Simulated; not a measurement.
SiHMe2I (C₂H₇ISi), 11 atoms. Hardware: 4 threads of Arm Neoverse V1 on a shared host.

In the def2 sets I takes a core potential; there is no spin–orbit coupling.

(1) How many basis functions does each of these runs have, and roughly what does it cost? LDA (SPW92)/def2-TZVP, charge 0 singlet, energy, from earlier orbitals; PBE-D4/def2-TZVP, charge 0 singlet, energy, from earlier orbitals; PBE0-D4/def2-SVP, charge 1 doublet at the geometry of the charge 0 singlet, energy with a search over starts; PBE0-D4/def2-TZVP, charge 0 triplet at the geometry of the charge 0 singlet, energy; r2SCAN-D4/def2-TZVP, charge 1 doublet at the geometry of the charge 0 singlet, energy, from earlier orbitals; B97M-V/def2-TZVP, charge 0 singlet, energy, from earlier orbitals; PBE-D4/def2-TZVP, charge 1 doublet at the geometry of the charge 0 singlet, energy, from earlier orbitals; LC-ωPBE/def2-TZVP, charge 0 singlet, energy, from earlier orbitals; PBE-D4/def2-TZVP, charge 0 triplet at the geometry of the charge 0 singlet, energy, from earlier orbitals; r2SCAN-D4/def2-TZVP, charge 0 singlet, energy, from earlier orbitals; PBE0-D4/def2-SVP, charge 0 singlet, energy, from earlier orbitals; PBE0-D4/def2-TZVP, charge 0 singlet, energy and forces, from earlier orbitals.

Results:

(1) Other jobs shared the machine, so times can vary by a factor of up to 3. A dash marks memory too small to be measured apart from the calling script's.

```csv
run,functions,fitting or Cholesky vectors,wall time,peak host memory (GiB)
"LDA (SPW92)/def2-TZVP, charge 0 singlet, energy, from earlier orbitals",191,1287,1.1 s,–
"PBE0-D4/def2-SVP, charge 0 singlet, energy, from earlier orbitals",107,1159,1.4 s,–
"PBE-D4/def2-TZVP, charge 0 singlet, energy, from earlier orbitals",191,1287,1.8 s,–
"LC-ωPBE/def2-TZVP, charge 0 singlet, energy, from earlier orbitals",191,1287,2.3 s,–
"r2SCAN-D4/def2-TZVP, charge 0 singlet, energy, from earlier orbitals",191,1287,3.7 s,–
"PBE0-D4/def2-TZVP, charge 0 singlet, energy and forces, from earlier orbitals",191,1354,3.9 s,–
"PBE-D4/def2-TZVP, charge 1 doublet at the geometry of the charge 0 singlet, energy, from earlier orbitals",191,1287,7.5 s,–
"PBE-D4/def2-TZVP, charge 0 triplet at the geometry of the charge 0 singlet, energy, from earlier orbitals",191,1287,8 s,–
"B97M-V/def2-TZVP, charge 0 singlet, energy, from earlier orbitals",191,1287,9 s,–
"PBE0-D4/def2-SVP, charge 1 doublet at the geometry of the charge 0 singlet, energy with a search over starts",107,1159,13 s,–
"PBE0-D4/def2-TZVP, charge 0 triplet at the geometry of the charge 0 singlet, energy",191,1354,16 s,0.83
"r2SCAN-D4/def2-TZVP, charge 1 doublet at the geometry of the charge 0 singlet, energy, from earlier orbitals",191,1287,16 s,0.57
```
